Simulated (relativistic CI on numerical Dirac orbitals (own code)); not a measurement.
Line list: Forbidden lines, Og⁷⁷⁺

These numbers are calculated, not measured: Dirac-Coulomb-Breit CI, orbitals from a KLI potential per configuration, QED by a radiative potential, unscaled Slater integrals (own radial code, finite nucleus).

Configurations in the expansion (outside the closed core [Ar] 3d10): 4s2.4p6.4d5, 4s2.4p6.4d4.4f, 4s2.4p5.4d6, 4s.4p6.4d5.4f, 4p6.4d7, 4p5.4d8, 4s2.4p6.4d3.5s2, 4s2.4p6.4d2.4f.5s2, 4s.4p6.4d3.4f.5s2. Double excitations out of closed p, d and f shells are left out; levels of such configurations are missing from the list, as are those of other unlisted configurations, and high levels can miss mixing partners.

```
λ vac (nm)                    Lower                     Upper  Type   A (s⁻¹)  log gf
    5.4107   4s2.4p6.4d5 2D_5/2 [1]   4s2.4p6.4d5 2D_3/2 [10]    M1  3.70e+06   -5.19
    5.6945   4s2.4p6.4d5 4D_3/2 [5]   4s2.4p6.4d5 4P_1/2 [24]    M1  2.65e+07   -4.59
    5.7794   4s2.4p6.4d5 6S_5/2 [2]   4s2.4p6.4d5 4P_3/2 [18]    M1  3.66e+07   -4.14
    5.7889   4s2.4p6.4d5 4G_7/2 [3]   4s2.4p6.4d5 4F_5/2 [23]    M1  2.92e+07   -4.06
    5.7983   4s2.4p6.4d5 2G_9/2 [6]   4s2.4p6.4d5 2G_7/2 [25]    M1  1.89e+07   -4.12
    5.8142   4s2.4p6.4d5 2D_5/2 [1]    4s2.4p6.4d5 2G_7/2 [8]    M1  1.71e+06   -5.16
    5.8366   4s2.4p6.4d5 4D_3/2 [5]   4s2.4p6.4d5 4F_5/2 [23]    M1  1.54e+07   -4.33
    5.8372   4s2.4p6.4d5 4D_3/2 [5]   4s2.4p6.4d5 2D_3/2 [22]    M1  6.99e+06   -4.84
    5.8795   4s2.4p6.4d5 4G_7/2 [3]   4s2.4p6.4d5 2H_9/2 [20]    M1  1.35e+07   -4.16
    5.9146  4s2.4p6.4d5 2H_11/2 [4]   4s2.4p6.4d5 2H_9/2 [20]    M1  1.78e+07   -4.03
    5.9776   4s2.4p6.4d5 2G_7/2 [8]   4s2.4p6.4d5 2G_7/2 [25]    M1  2.12e+07   -4.04
    5.9813   4s2.4p6.4d5 6S_5/2 [2]   4s2.4p6.4d5 4D_7/2 [13]    M1  2.61e+07   -3.95
    5.9936   4s2.4p6.4d5 2G_9/2 [6]   4s2.4p6.4d5 2G_7/2 [21]    M1  1.82e+07   -4.11
    6.0048   4s2.4p6.4d5 4G_7/2 [3]   4s2.4p6.4d5 2F_5/2 [19]    M1  3.20e+07   -3.98
    6.0355   4s2.4p6.4d5 2S_1/2 [9]   4s2.4p6.4d5 4P_1/2 [24]    M1  4.08e+07   -4.35
    6.0490   4s2.4p6.4d5 2G_9/2 [6]   4s2.4p6.4d5 2H_9/2 [20]    M1  5.49e+07   -3.52
    6.0558   4s2.4p6.4d5 2D_5/2 [7]   4s2.4p6.4d5 2D_3/2 [22]    M1  2.86e+07   -4.20
    6.0561   4s2.4p6.4d5 4D_3/2 [5]   4s2.4p6.4d5 2F_5/2 [19]    M1  1.33e+07   -4.36
    6.0721   4s2.4p6.4d5 4D_3/2 [5]   4s2.4p6.4d5 4P_3/2 [18]    M1  7.91e+07   -3.76
    6.1099   4s2.4p6.4d5 4D_3/2 [5]   4s2.4p6.4d5 4D_1/2 [17]    M1  9.11e+07   -3.99
    6.1174   4s2.4p6.4d5 2D_5/2 [1]    4s2.4p6.4d5 4D_3/2 [5]    M1  8.47e+07   -3.72
    6.1339  4s2.4p6.4d5 2H_11/2 [4]  4s2.4p6.4d5 2I_13/2 [16]    M1  1.34e+07   -3.98
    6.1423   4s2.4p6.4d5 2G_7/2 [8]   4s2.4p6.4d5 4F_5/2 [23]    M1  3.47e+07   -3.93
    6.1707   4s2.4p6.4d5 2D_5/2 [1]    4s2.4p6.4d5 4G_7/2 [3]    M1  4.25e+07   -3.71
    6.1804   4s2.4p6.4d5 4G_7/2 [3]   4s2.4p6.4d5 4G_9/2 [15]    M1  3.68e+07   -3.68
    6.1854   4s2.4p6.4d5 2G_7/2 [8]   4s2.4p6.4d5 2G_7/2 [21]    M1  1.08e+07   -4.31
    6.2052   4s2.4p6.4d5 6S_5/2 [2]   4s2.4p6.4d5 6S_5/2 [12]    M1  1.59e+08   -3.26
    6.2192  4s2.4p6.4d5 2H_11/2 [4]   4s2.4p6.4d5 4G_9/2 [15]    M1  2.34e+07   -3.87
    6.2399   4s2.4p6.4d5 4G_7/2 [3]   4s2.4p6.4d5 4D_7/2 [13]    M1  3.78e+07   -3.75
    6.2444   4s2.4p6.4d5 2G_7/2 [8]   4s2.4p6.4d5 2H_9/2 [20]    M1  9.32e+06   -4.26
    6.2667  4s2.4p6.4d5 2H_11/2 [4]  4s2.4p6.4d5 4G_11/2 [14]    M1  6.02e+07   -3.37
    6.2917   4s2.4p6.4d5 2D_5/2 [7]   4s2.4p6.4d5 2F_5/2 [19]    M1  3.29e+07   -3.93
    6.3089   4s2.4p6.4d5 2D_5/2 [7]   4s2.4p6.4d5 4P_3/2 [18]    M1  2.67e+07   -4.20
    6.3859   4s2.4p6.4d5 2G_7/2 [8]   4s2.4p6.4d5 2F_5/2 [19]    M1  9.34e+06   -4.47
    6.4178   4s2.4p6.4d5 2G_9/2 [6]  4s2.4p6.4d5 4G_11/2 [14]    M1  1.03e+07   -4.12
    6.4311   4s2.4p6.4d5 2G_9/2 [6]   4s2.4p6.4d5 4D_7/2 [13]    M1  2.36e+07   -3.93
    6.4464   4s2.4p6.4d5 2D_5/2 [1]    4s2.4p6.4d5 6S_5/2 [2]    M1  1.01e+08   -3.42
    6.4614   4s2.4p6.4d5 2S_1/2 [9]   4s2.4p6.4d5 4P_3/2 [18]    M1  9.62e+06   -4.62
    6.4840   4s2.4p6.4d5 4G_7/2 [3]   4s2.4p6.4d5 6S_5/2 [12]    M1  1.08e+07   -4.39
    6.5043   4s2.4p6.4d5 2S_1/2 [9]   4s2.4p6.4d5 4D_1/2 [17]    M1  2.97e+07   -4.42
    6.5439   4s2.4p6.4d5 4D_3/2 [5]   4s2.4p6.4d5 6S_5/2 [12]    M1  5.94e+06   -4.64
    6.5503   4s2.4p6.4d5 2D_5/2 [7]   4s2.4p6.4d5 4D_7/2 [13]    M1  1.72e+07   -4.05
    6.5848   4s2.4p6.4d5 2G_7/2 [8]   4s2.4p6.4d5 4G_9/2 [15]    M1  9.27e+06   -4.22
    6.6675  4s2.4p6.4d5 2D_3/2 [10]   4s2.4p6.4d5 4F_5/2 [23]    M1  2.74e+07   -3.96
    6.9556  4s2.4p6.4d5 2D_3/2 [10]   4s2.4p6.4d5 2F_5/2 [19]    M1  5.13e+06   -4.65
```

Terms are leading LS components. Brackets give the number of a level in order of energy, since labels repeat. The list gives strong lines, with weight on those to low levels, among the lowest 200 of 1946 levels, so that lines to higher ones, which can be the strongest, are missing. Levels whose partners in the same complex of configurations lie outside the list can be far off, and so can their lines. Rates are taken at the computed energies, electric ones in the length gauge.

At this charge energies of transitions that change n are usually good to better than 1 %, and those within a shell (Δn = 0) to a few per cent.

Question: From the table, what is the radiative lifetime of 4s2.4p6.4d5 2F_5/2?

Answer: The listed rates from this level add up to about 9.27e+07 s⁻¹, 99 % of its decay; with all channels τ = 1.06e-08 s.

LS names give the leading component of a level, which can be under half, so a name can repeat, a term be missing and a line seem to break the LS rules.

Time and hardware: the calculation behind this needed 1.9 s on one thread of Arm Neoverse N1. The host was shared with other jobs.
